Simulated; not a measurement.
SnH2Me(tBu) (C5H14Sn). The state is a singlet with charge 0. Geometry r2SCAN-D4/def2-SVP; atoms count from 1.

```
atom    x (Å)    y (Å)    z (Å)
  C1   1.7589  -1.0935  -1.9468
  C2  -0.4986   0.2380   0.4946
  C3  -1.6049   0.3386  -0.5578
  C4  -0.6614   1.3431   1.5396
  C5  -0.5355  -1.1359   1.1677
 Sn6   1.4480   0.4838  -0.5018
  H7   1.4934   2.0117  -1.2999
  H8   2.7055   0.4368   0.6772
  H9   0.9574  -1.0816  -2.7001
 H10   1.7610  -2.0721  -1.4446
 H11   2.7238  -0.9573  -2.4568
 H12  -2.5971   0.2138  -0.0810
 H13  -1.6076   1.3177  -1.0655
 H14  -1.5160  -0.4436  -1.3307
 H15  -0.6354   2.3489   1.0879
 H16   0.1218   1.3002   2.3148
 H17  -1.6376   1.2403   2.0538
 H18   0.2531  -1.2463   1.9310
 H19  -0.4210  -1.9577   0.4409
 H20  -1.5078  -1.2847   1.6774
```

In the def2 sets Sn takes a core potential; there is no spin–orbit coupling. Another isomer (singlet) lies 0.47 eV lower at PBE0-D4/def2-TZVP; other spin states weren't run for this one.

Estimate the Mulliken populations from the PBE0/def2-TZVP orbitals of the program.


```csv
atom,charge (e)
C1,-0.66
C2,-0.12
C3,-0.39
C4,-0.38
C5,-0.39
Sn6,0.53
H7,-0.07
H8,-0.07
H9,0.14
H10,0.14
H11,0.15
H12,0.11
H13,0.13
H14,0.13
H15,0.13
H16,0.13
H17,0.11
H18,0.13
H19,0.13
H20,0.11
```
Mulliken values depend strongly on the basis.

And the Mayer bond orders between heavy atoms (over 0.3)?

C1–Sn6 0.90 (2.16 Å); C2–C3 0.99 (1.53 Å); C2–C4 0.98 (1.53 Å); C2–C5 0.99 (1.53 Å); C2–Sn6 0.84 (2.20 Å).
